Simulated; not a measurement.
All-electron atom: F3+ in 1s1.5 2s2 2p2 3d0.5 (fractional occupations, a model configuration).

Calculated with a radial shooting solver on a logarithmic mesh with Libxc functionals: non-relativistic Kohn-Sham, PBE, spin-polarised, spherical densities, point nucleus; open shells are filled with parallel spins first.

Energy parts (Ry):
part                      energy
total                 -163.61956
kinetic                163.35133
electron-nucleus      -364.64046
Hartree                 52.25515
exchange-correlation   -14.58557

Orbitals (lengths in bohr, moments of r in powers of bohr; <r^-3> diverges for s and p1/2; r(90%) holds 90 % of the orbital's charge):
| orbital | occ. | eigenvalue (Ry) | <r^4> | r(90%) | <r^-3> | <r> |
|---|---|---|---|---|---|---|
| 1s up | 1 | -58.54487 | 0.004169 | 0.309 | - | 0.1728 |
| 1s down | 0.5 | -57.22005 | 0.004253 | 0.310 | - | 0.1736 |
| 2s up | 1 | -7.65179 | 1.165 | 1.29 | - | 0.8294 |
| 2s down | 1 | -7.14798 | 1.291 | 1.32 | - | 0.8490 |
| 2p up | 2 | -6.39846 | 1.034 | 1.25 | 14.96 | 0.7581 |
| 2p down | 0 | -5.84710 | 1.210 | 1.30 | 13.84 | 0.7857 |
| 3s up | 0 | -2.21857 | 61.12 | 3.47 | - | 2.368 |
| 3p up | 0 | -1.90341 | 76.24 | 3.68 | 2.302 | 2.469 |
| 3d up | 0.5 | -1.48830 | 89.75 | 3.86 | 0.2352 | 2.490 |

The highest occupied level is 3d up at -20.249 eV. The configuration is held as typed, so some empty levels lie below it. Virial ratio -V/T = 2.00164. Summed over all electrons, <r^2> = 6.764 bohr^2, which gives a Langevin (diamagnetic) susceptibility term of -5.36 x 10^-6 cm^3/mol. The density falls to 0.001 e/bohr^3 at r = 3.17 bohr. The spin density at the nucleus is 112.3 e/bohr^3 (1s 111.3, 2s 1.0), a Fermi contact field of 5.89e+03 T. Spin moment in Bohr magnetons: 3. The electron density at the nucleus is 364.7 e/bohr^3.

Run time: the run behind this needed 0.1 s (wall time) on one thread (processor not recorded).
